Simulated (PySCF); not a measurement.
Species: RuO4(py), C₅H₅NO₄Ru (singlet state).
Bonds: Ru1–O2, Ru1–N3, Ru1–O14, Ru1–O15, Ru1–O16, N3–C4, N3–C8, C4–C5, C5–C6, C6–C7, C7–C8. Hydrogens: H9 on C4; H10 on C5; H11 on C6; H12 on C7; H13 on C8.

Computed with PySCF 2.14.0, PBE0-D3(BJ)/def2-SVP geometry optimisation, gas phase, def2 core potentials past Kr.

Task: How far are the bound atoms from Ru1?

Result: 5 atoms: O2 1.668 Å, O15 1.671 Å, O16 1.674 Å, O14 1.674 Å, N3 2.573 Å. The nearest atom not counted as bound is H13, at 3.34 Å (others tie with it).

Task: List the angles at Ru1.

Result: 
```
      angle  degrees  distance of the outer atoms (Å)
  O2–Ru1–N3    179.3                             4.24
O14–Ru1–O16    115.2                             2.83
O14–Ru1–O15    113.8                             2.80
O15–Ru1–O16    113.6                             2.80
 O2–Ru1–O15    104.4                             2.64
 O2–Ru1–O16    104.0                             2.63
 O2–Ru1–O14    104.0                             2.63
 N3–Ru1–O15     76.2                             2.71
 N3–Ru1–O14     75.7                             2.70
 N3–Ru1–O16     75.7                             2.70
```

Task: What is the shape at Ru1?

Result: Trigonal bipyramidal: τ5 = (β − α)/60° = 1.07 from the two widest angles, 179.3° and 115.2° (0 for a square pyramid, 1 for a trigonal bipyramid).

Task: What are the other bond lengths?

Result: N3–C4, N3–C8 1.330 Å; C4–C5, C7–C8 1.392 Å; C5–C6, C6–C7 1.393 Å. (A selection.)

Task: Give some angles away from the centre.

Result: Ru1–N3–C4 120.1°, C4–N3–C8 119.6°, N3–C4–C5 122.2°, C4–C5–C6 118.4°, C5–C6–C7 119.0°.

Task: What are the rotational constants (commonest isotopes, rigid rotor)?

Result: A = 2398, B = 482.5, C = 446.0 MHz: a near-prolate asymmetric top.

Point group: near Cs, missed by 0.09 Å at most; the miss may be what the optimiser left on a soft mode. Charge 0, singlet. No frequency check.

Time and hardware: the PBE0-D3(BJ)/def2-SVP geometry optimisation behind this (16 atoms in its input) took 5.7 min (wall time) on one thread of Intel Xeon Platinum 8375C, with a peak memory of 0.94 GiB. The host was shared with other jobs.
